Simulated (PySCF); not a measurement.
Geometry (Å), X unknown:
```
atom      x      y      z
  X1  -0.11   0.00  -0.11
  C2  -0.11  -0.02   1.93
  N3  -0.15  -0.03   3.09
  C4   0.02   0.01  -2.07
  O5   0.12   0.03  -3.20
  C6   1.93   0.00  -0.06
  N7   3.09   0.00  -0.07
  C8  -2.07  -0.01  -0.03
  O9  -3.20  -0.01   0.05
 C10   0.05   1.94   0.06
 O11   0.19   3.05   0.22
 C12   0.05  -1.95   0.03
 O13   0.20  -3.06   0.17
```

Total charge 0, multiplicity 1, PBE0-D3(BJ)/def2-SVP geometry.

GIAO shieldings of the other atoms, PBE0, x2c-TZVPall-2c with free s on X and pcSseg-1 elsewhere, two-component X2C with screened spin–orbit coupling, gas phase (PySCF).

| atoms | spin-free (ppm) | with spin–orbit (ppm) |
| --- | --- | --- |
| O5/O9 | -88.4 | -87.3 |
| O11/O13 | -91.4 | -90.0 |
| N3/N7 | -118.1 | -117.2 |
| C2/C6 | 66.1 | 81.0 |
| C4/C8 | -21.4 | -9.6 |
| C10/C12 | -21.2 | -8.6 |

The difference holds spin–orbit coupling.

Q: What is X, and roughly what is its own shielding with spin–orbit coupling?

A: X is ruthenium (Ru); σ = 613 ppm at X1. The compound is cis-Ru(CN)2(CO)4 (SMILES N#[C][Ru]([C]#N)(<-[C-]#[O+])(<-[C-]#[O+])(<-[C-]#[O+])<-[C-]#[O+]).

Of two timed runs behind this (inputs of 13 atoms), the shorter took 3.4 min of wall time and the longer 13 min, on one thread of Arm Neoverse V2. The hosts were shared, so the times are rough.
